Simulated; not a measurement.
Basis sets compared for W(mesitylene)(CO)3 (C₁₂H₁₂O₃W). The state is a singlet with charge 0. Geometry PBE-D4/def2-SVP. The program on 2 threads of AMD EPYC 7R13 on a shared host and a share (18 GiB) of an NVIDIA H100 80GB HBM3; times are rough, and most runs start from earlier orbitals.

```
atom    x (Å)    y (Å)    z (Å)
  C1  -2.9486   0.6734   0.3951
  C2  -1.4566   0.7112   0.1998
  C3  -0.5794   0.7413   1.3371
  C4   0.8406   0.7736   1.1671
  C5   1.7540   0.8016   2.3631
  C6   1.3835   0.8572  -0.1603
  C7   0.5273   0.8276  -1.3060
  C8   1.1023   0.9113  -2.6945
  C9  -0.8960   0.7947  -1.1136
 C10   1.1642  -2.2786   1.1218
 C11   0.5740  -2.2298  -1.5833
 C12  -1.4726  -2.3577   0.2783
 O13   1.8531  -2.9040   1.8338
 O14   0.8963  -2.8250  -2.5396
 O15  -2.4111  -3.0315   0.4727
 W16   0.0430  -1.1089  -0.0298
 H17  -3.4584   0.2369  -0.4850
 H18  -3.2222   0.0740   1.2847
 H19  -3.3411   1.7021   0.5441
 H20  -1.0036   0.6864   2.3491
 H21   2.7173   0.3017   2.1449
 H22   1.2924   0.2964   3.2329
 H23   1.9732   1.8516   2.6527
 H24   2.4730   0.8913  -0.2982
 H25   2.1322   0.5077  -2.7281
 H26   0.4860   0.3452  -3.4193
 H27   1.1370   1.9696  -3.0310
 H28  -1.5601   0.7808  -1.9887
```

In the def2 sets W takes a core potential; there is no spin–orbit coupling. Single mean-field runs in def2-TZVP are fitted with def2-universal-jkfit.

```
           level  functions  energy (Eh)  HOMO (eV)  LUMO (eV)  wall time
 PBE-D4/def2-SVP        302    -756.1498      -5.01      -2.14      2.8 s
PBE0-D4/def2-SVP        302    -756.1116      -5.90      -1.40      4.6 s
```

(1) Estimate the rows for PBE-D4/def2-TZVP (with forces), PBE0-D4/def2-TZVP.

Results:

(1) 
```tsv
level	functions	energy (Eh)	HOMO (eV)	LUMO (eV)	wall time
PBE-D4/def2-TZVP (with forces)	577	-756.9295	-5.09	-2.24	5.5 s
PBE0-D4/def2-TZVP	577	-756.8880	-5.92	-1.45	5.5 s
```
